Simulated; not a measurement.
Values are calculated unless marked as measured or tabulated.
Species: the nobelium ion No2+. Configuration: [Rn] 5f14.

Level of theory: Dirac Kohn-Sham, Slater X-alpha with alpha = 0.713, spin-unpolarised, spherical densities, finite nucleus; Fermi nuclear charge, rms radius 5.9 fm (estimated from 0.836 A^(1/3) + 0.57 fm) (a radial shooting solver on a logarithmic mesh with Libxc functionals).

Energy parts (eV):
| part | energy |
|---|---|
| total | -1000529.06 |
| kinetic | 1306533.59 |
| electron-nucleus | -2657635.83 |
| Hartree | 366713.31 |
| exchange | -16140.14 |

Orbitals (lengths in bohr, moments of r in powers of bohr):
1s1/2: occ. 2; eigenvalue (eV) -149464.0; <r^4> 1.110e-07
2s1/2: occ. 2; eigenvalue (eV) -29100.05; <r^4> 0.00001419
2p1/2: occ. 2; eigenvalue (eV) -28226.38; <r^4> 7.774e-06
2p3/2: occ. 4; eigenvalue (eV) -21738.17; <r^4> 0.00001796
3s1/2: occ. 2; eigenvalue (eV) -7588.451; <r^4> 0.0005041
3p1/2: occ. 2; eigenvalue (eV) -7174.450; <r^4> 0.0004166
3p3/2: occ. 4; eigenvalue (eV) -5639.254; <r^4> 0.0007637
3d3/2: occ. 4; eigenvalue (eV) -4984.396; <r^4> 0.0004697
3d5/2: occ. 6; eigenvalue (eV) -4693.795; <r^4> 0.0005538
4s1/2: occ. 2; eigenvalue (eV) -2051.474; <r^4> 0.009740
4p1/2: occ. 2; eigenvalue (eV) -1856.180; <r^4> 0.009609
4p3/2: occ. 4; eigenvalue (eV) -1435.244; <r^4> 0.01639
4d3/2: occ. 4; eigenvalue (eV) -1126.302; <r^4> 0.01618
4d5/2: occ. 6; eigenvalue (eV) -1052.396; <r^4> 0.01859
4f5/2: occ. 6; eigenvalue (eV) -644.7068; <r^4> 0.01681
4f7/2: occ. 8; eigenvalue (eV) -623.9013; <r^4> 0.01794
5s1/2: occ. 2; eigenvalue (eV) -484.8769; <r^4> 0.1549
5p1/2: occ. 2; eigenvalue (eV) -402.6421; <r^4> 0.1766
5p3/2: occ. 4; eigenvalue (eV) -291.0845; <r^4> 0.3075
5d3/2: occ. 4; eigenvalue (eV) -170.6372; <r^4> 0.4649
5d5/2: occ. 6; eigenvalue (eV) -154.2696; <r^4> 0.5470
6s1/2: occ. 2; eigenvalue (eV) -78.1691; <r^4> 3.862
6p1/2: occ. 2; eigenvalue (eV) -53.5077; <r^4> 6.232
6p3/2: occ. 4; eigenvalue (eV) -36.7502; <r^4> 13.88
5f5/2: occ. 6; eigenvalue (eV) -21.7709; <r^4> 3.741
5f7/2: occ. 8; eigenvalue (eV) -19.3980; <r^4> 4.618

The highest occupied level is 5f7/2 at -19.398 eV. For comparison, the ionisation energy in NIST's Atomic Spectra Database is 25.8 eV (semi-empirical). In exact Kohn-Sham theory the highest level is minus the ionisation energy, but local and semilocal functionals leave it too shallow, through self-interaction and a potential that decays too fast; potentials with the right tail come closer. The electron density at the nucleus is 1.444e+07 e/bohr^3.

Time and hardware: the calculation behind this took 0.2 s of wall time on one thread (processor not recorded).
